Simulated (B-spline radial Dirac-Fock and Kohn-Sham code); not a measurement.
## Magnetic form factor of the 3d shell of Db⁷⁸⁺

System: dubnium as Db⁷⁸⁺ in the configuration [Ar] 3d9 (predicted ground configuration).

Input file task.json (cfg lists n, l and occupation; rrms is the nuclear radius in fm):

```json
{"items": [{
  "Z": 105,
  "q": 78,
  "cfg": [[1, 0, 2], [2, 0, 2], [2, 1, 6], [3, 0, 2], [3, 1, 6], [3, 2, 9]],
  "A": 268,
  "rrms": 5.9599,
  "do": ["scatter"],
  "s": [0.0, 0.05, 0.1, 0.15, 0.2, 0.25, 0.3, 0.35, 0.4, 0.45, 0.5, 0.6, 0.7, 0.8, 0.9, 1.0, 1.1, 1.2, 1.4, 1.6, 1.8, 2.0, 2.5, 3.0, 3.5, 4.0, 5.0, 6.0],
  "pz": [0, 0.1, 0.14, 0.2, 0.29, 0.41, 0.59, 0.85, 1.2, 1.7, 2.5, 3.5, 5.0, 7.1, 10.0, 15.0, 21.0, 30.0, 42.0, 60.0, 86.0],
  "hv_scatter": [1000, 5000, 8047.8, 10000, 17479.3, 50000, 100000, 1000000]
}]}
```

Run with: `python xray_run.py task.json out`

Model: relativistic Hartree-Fock (Dirac-Fock) wave functions, averaged over the configuration. Program: a radial finite-basis atomic code. ⟨j_K⟩ is the integral of the 3d radial density with the spherical Bessel function j_K(4πsr), s = sin θ/λ.

```tsv
s (Å⁻¹)	⟨j0⟩	⟨j2⟩	⟨j4⟩
0	1.0000	0.0000	0.0000
0.05	0.9997	0.0001	0.0000
0.1	0.9989	0.0004	0.0000
0.15	0.9976	0.0010	0.0000
0.2	0.9957	0.0017	0.0000
0.25	0.9932	0.0027	0.0000
0.3	0.9903	0.0039	0.0000
0.35	0.9868	0.0053	0.0000
0.4	0.9828	0.0069	0.0000
0.45	0.9783	0.0086	0.0000
0.5	0.9732	0.0106	0.0000
0.6	0.9617	0.0152	0.0001
0.7	0.9482	0.0205	0.0002
0.8	0.9330	0.0264	0.0003
0.9	0.9159	0.0330	0.0005
1	0.8973	0.0401	0.0007
1.1	0.8771	0.0478	0.0010
1.2	0.8555	0.0559	0.0014
1.4	0.8086	0.0731	0.0025
1.6	0.7577	0.0912	0.0041
```

Radial moments of the shell: ⟨r²⟩ = 0.01472, ⟨r⁴⟩ = 0.0003657, ⟨r⁶⟩ = 1.375e-05 in powers of bohr.

Values without a named source are computed, but for edge energies of neutral atoms, which are taken from tables.
